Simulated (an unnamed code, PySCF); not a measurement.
Species: sum formula NH₄Cl, charge 0, multiplicity 1. 
Geometry from a B3LYP-D3(BJ)/def2-TZVP (unnamed code) optimisation:
```
N
H 1 1.0138
H 1 1.0138 2 108.24
H 1 1.0138 2 108.24 3 -117.11
H 1 1.7322 2 110.67 4 -121.45
Cl 5 1.3422 2 155.59 1 180.00
```

Total electronic energies in hartree. Correlated levels leave the core frozen unless marked. No spin-orbit coupling. No relativistic terms. CBS marks a two-point X^-3 extrapolation of the correlation energy; Hartree-Fock from the larger set.

| level | program | energy (Eh) |
|---|---|---|
| HF/6-31G* | unnamed code | -516.25611 |
| HF/cc-pV(D+d)Z | unnamed code | -516.29835 |
| PBE/def2-TZVPD | PySCF | -517.15599 |
| BP86-D3(BJ)/def2-TZVPD | PySCF + dftd3 | -517.47048 |
| M06-L-D4/def2-TZVPD | PySCF + dftd4 | -517.39666 |
| PBE0/def2-TZVPD | unnamed code | -517.19680 |
| r2SCANh-D4/def2-TZVPD | unnamed code + dftd4 | -517.34574 |
| r2SCAN0-D4/def2-TZVPD | unnamed code + dftd4 | -517.33904 |
| r2SCAN0/def2-TZVPD | unnamed code | -517.33851 |
| wB97X/def2-TZVPD | unnamed code | -517.39758 |
| B2GP-PLYP-D3(BJ)/def2-TZVPD | unnamed code + dftd3 | -517.17716 |
| B2GP-PLYP/def2-TZVPD | unnamed code | -517.17602 |
| MP2/cc-pVTZ | unnamed code | -516.77809 |
| MP2/def2-TZVPPD | unnamed code | -516.77741 |
| RI-MP2/cc-pV(Q+d)Z | unnamed code | -516.82422 |
| SCS-MP2/def2-SVP | unnamed code | -516.43197 |
| SCS-MP2/def2-TZVPPD | unnamed code | -516.77654 |
| CCSD/cc-pV(Q+d)Z | unnamed code | -516.85048 |
| CCSD(T)/cc-pVDZ | PySCF | -516.67306 |
| CCSD(T)/def2-SVP | unnamed code | -516.47143 |
| CCSD(T)/def2-TZVPPD | unnamed code | -516.82482 |
| CCSD(T)/cc-pV(Q+d)Z | unnamed code | -516.87023 |
| CCSD(T)/CBS(cc-pV(T+d)Z,cc-pV(Q+d)Z) | unnamed code | -516.8961 |

Totals of different functionals don't rank their quality; only differences between species are comparable.
